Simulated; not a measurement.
`NB(F)[CH2][GeH3]` + `[SiH3]S` → `[SiH3]S[CH2][GeH3]` + `NBF`  (substitution at a C–B bond)

Computed with an electronic-structure code on PBE0-D4/def2-TZVP structures; ΔE is electronic, products minus reactants. CBS: MP2 limit from def2 TZ/QZ plus the TZ coupled-cluster correction, frozen cores. This one scheme is used for every species. DFT in def2-TZVPP. B3LYP here is the variant with VWN-RPA as its local correlation; programs differ in this. For Ge outer-core shells are correlated without core-valence functions, which leaves a few kJ/mol of doubt a bond. Scalar relativity is left out up to krypton. One conformer a species, not always the lowest.

`NB(F)[CH2][GeH3]`:

Cartesian coordinates in Å:
```
N 1.167 0.847 1.528
B 0.660 0.947 0.229
F 1.474 1.475 -0.706
C -0.756 0.453 -0.202
Ge -0.676 -1.346 -0.989
H 0.643 0.469 2.295
H 2.099 1.144 1.764
H -1.460 0.403 0.632
H -1.177 1.109 -0.968
H -2.069 -1.762 -1.498
H -0.220 -2.360 0.077
H 0.315 -1.380 -2.163
```

`[SiH3]S`:

```xyz
6

Si    0.313    0.410    0.111
S    -0.807   -0.930   -1.120
H    -0.560    1.123    1.078
H     0.917    1.379   -0.834
H     1.379   -0.299    0.862
H    -1.242   -1.684   -0.097
```

`[SiH3]S[CH2][GeH3]`:

Z-matrix (Å, degrees):
```
Si
S 1 2.127
H 1 1.484 2 106.9
H 1 1.488 2 110.7 3 120.1
H 1 1.488 2 110.7 3 -120.1
C 2 1.816 1 99.0 3 180.0
Ge 6 1.967 2 109.8 1 179.7
H 6 1.092 2 110.4 1 -60.3
H 6 1.092 2 110.4 1 59.9
H 7 1.535 6 109.4 2 60.0
H 7 1.535 6 109.4 2 -60.4
H 7 1.538 6 108.6 2 179.8
```

`NBF`:

Cartesian coordinates in Å:
```
N -0.684 -0.160 0.194
B 0.617 0.114 -0.210
F 1.328 1.032 0.453
H -1.259 -0.839 -0.269
H -1.124 0.304 0.970
H 1.121 -0.451 -1.137
```

Problem. Is it downhill or uphill in electronic energy at CCSD(T)/CBS, and by how much? (Best estimate.)

Solution. Computed: Uphill: ΔE = +0.70 eV.

Problem. What do these levels give: B3LYP-D4, ωB97M-V, PBE, B3LYP, HF/def2-TZVPP, SCS-MP2/def2-QZVPP? (An estimate is asked.)

Solution. Computed: B3LYP-D4 0.69, ωB97M-V 0.74, PBE 0.70, B3LYP 0.72, HF/def2-TZVPP 0.76, SCS-MP2/def2-QZVPP 0.67 eV.

Largest T1 diagnostic among the species: 0.012.

From PBE to PBE0 (25 % exact exchange), in def2-TZVPP and without D4, ΔE moves by +0.04 eV. The D4 term adds −0.04 eV with B3LYP and −0.02 eV with PBE0; it sums over pairs of atoms, weighted by their polarisabilities, and B3LYP, whose exchange is more repulsive, gets the larger term.

Wall-clock times of runs on species here (6 to 12 atoms): PBE0-D4/def2-TZVPP single point (4 runs), 0.45 to 4.7 s each on 2 to 4 threads; B97M-V/def2-TZVPP single point (3 runs), 1.1 to 13 s each on 2 to 4 threads; wB97M-V/def2-TZVPP single point (4 runs), 1.6 to 18 s each on 2 to 4 threads; MP2/def2-QZVPP single point (3 runs), 5.5 to 54 s each on 2 to 4 threads; PBE0-D4/def2-TZVP vibrational analysis (3 runs), 11 s to 3.5 min each on 2 to 4 threads; CCSD(T)/def2-QZVPP single point, 2.8 min on 2 threads. They ran on Arm Neoverse V1 or Arm Neoverse V2 (where recorded). Some hosts were shared, and the program was a development build.
